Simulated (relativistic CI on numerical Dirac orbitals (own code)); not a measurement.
## At47+: q coefficients and field-shift factors

Computed by Dirac-Coulomb-Breit CI, KLI orbitals optimised for each configuration, derivatives by finite differences, unscaled Slater integrals, QED left out (own radial code, finite nucleus).

Configurations in the expansion (outside the closed core [Ar] 3d10): 4s²4p⁶4d², 4s²4p⁶4d4f, 4s²4p⁵4d³, 4s4p⁶4d²4f, 4s²4p⁶4f5s, 4s²4p⁶4f², 4s4p⁶4f³, 4p⁶4d⁴, 4p⁵4d⁵. Double excitations out of closed p, d and f shells are left out; levels of such configurations are missing from the list, as are those of other unlisted configurations, and high levels can miss mixing partners.

With x = (α/α₀)² − 1 an excitation energy changes as ω = ω₀ + qx; K = 2q/ω₀ is the relative enhancement. Terms are leading LS components, so labels can repeat. The field-shift factor is F = δν/δ⟨r²⟩ for the transition from the lowest level.

Lowest level 4s²4p⁶4d² ³F2.

| Level | ω₀ (cm⁻¹) | q (cm⁻¹) | K | F (GHz/fm²) |
| --- | --- | --- | --- | --- |
| 4s²4p⁶4d² ³P0 | 85415 | 7146 | 0.167 | 0.706 |
| 4s²4p⁶4d² ³F3 | 304626 | 325700 | 2.14 | 15.9 |
| 4s²4p⁶4d² ³P2 | 344204 | 325100 | 1.89 | 16.4 |
| 4s²4p⁶4d² ³P1 | 359098 | 327400 | 1.82 | 16.6 |
| 4s²4p⁶4d² ¹G4 | 361083 | 328800 | 1.82 | 16.7 |
| 4s²4p⁶4d² ³F4 | 642184 | 649100 | 2.02 | 32.1 |
| 4s²4p⁶4d² ¹D2 | 671687 | 653500 | 1.95 | 32.7 |
| 4s²4p⁶4d² ¹S0 | 759528 | 649700 | 1.71 | 32.4 |
| 4s²4p⁵4d³ ³D°2 | 1587068 | 104700 | 0.132 | 22.9 |
| 4s²4p⁵4d³ ⁵D°1 | 1608490 | 118400 | 0.147 | 24.6 |
| 4s²4p⁵4d³ ⁵D°0 | 1624147 | 105900 | 0.13 | 25.5 |
| 4s²4p⁵4d³ ³F°3 | 1637457 | 103000 | 0.126 | 22 |
| 4s²4p⁵4d³ ⁵F°3 | 1848769 | 422200 | 0.457 | 37.5 |
| 4s²4p⁵4d³ ⁵S°2 | 1873261 | 427500 | 0.456 | 37.5 |
| 4s²4p⁵4d³ ⁵G°4 | 1876572 | 426200 | 0.454 | 37 |
| 4s²4p⁵4d³ ³F°2 | 1896633 | 431500 | 0.455 | 40.3 |
| 4s²4p⁵4d³ ⁵D°1 | 1904029 | 427000 | 0.448 | 39.1 |
| 4s²4p⁵4d³ ³G°5 | 1913354 | 427000 | 0.446 | 36.9 |
| 4s²4p⁵4d³ ³G°3 | 1916984 | 426800 | 0.445 | 40.1 |
| 4s²4p⁵4d³ ³P°0 | 1917439 | 419200 | 0.437 | 39.3 |
| 4s²4p⁵4d³ ³F°4 | 1918685 | 423100 | 0.441 | 39.9 |
| 4s²4p⁵4d³ ³H°6 | 1922521 | 418500 | 0.435 | 35.7 |
| 4s²4p⁵4d³ ³G°4 | 1952858 | 425100 | 0.435 | 38.9 |

At this charge energies of transitions that change n are usually good to better than 1 %, and those within a shell (Δn = 0) to a few per cent.
